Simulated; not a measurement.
The nobelium ion No9+, 93 electrons, occupied as [Rn] 5f7 (the NIST ground configuration). Calculated with a radial shooting solver on a logarithmic mesh with Libxc functionals: scalar-relativistic Kohn-Sham, r2SCAN, spin-polarised, spherical densities, finite nucleus; open shells are filled with parallel spins first (spin-orbit coupling, left out, can overturn this in heavy ions); meta-GGA in the generalised Kohn-Sham scheme; Fermi nuclear charge, rms radius 5.9 fm (estimated from 0.836 A^(1/3) + 0.57 fm).

Unscreened Slater integrals over Kohn-Sham orbitals (hartree). They are taken over the spin-up orbitals.

F0(6p,6p): 0.69800
F2(6p,6p): 0.38567
F0(6p,5f): 0.80079
F2(6p,5f): 0.34514
G2(6p,5f): 0.17625
G4(6p,5f): 0.14120
F0(6p,6s): 0.74724
G1(6p,6s): 0.46831
F0(6p,5d): 0.83576
F2(6p,5d): 0.30247
G1(6p,5d): 0.085748
G3(6p,5d): 0.085324
F0(5f,5f): 1.0484
F2(5f,5f): 0.53979
F4(5f,5f): 0.36083
F6(5f,5f): 0.26833
F0(5f,6s): 0.89698
G3(5f,6s): 0.24378
F0(5f,5d): 1.1470
F2(5f,5d): 0.58159
F4(5f,5d): 0.38780
G1(5f,5d): 0.71694
G3(5f,5d): 0.45061
G5(5f,5d): 0.32476
F0(6s,6s): 0.81618
F0(6s,5d): 0.94833
G2(6s,5d): 0.16565
F0(5d,5d): 1.2835
F2(5d,5d): 0.68115
F4(5d,5d): 0.46706

Derived for the open shells (J is the average intra-shell exchange parameter used in DFT+U). 5f: F4/F2 = 0.668, F6/F2 = 0.497, J = (286 F2 + 195 F4 + 250 F6)/6435 = 0.04535 hartree.

Run time: the calculation behind this took 0.32 s (wall time) on one thread (processor not recorded).
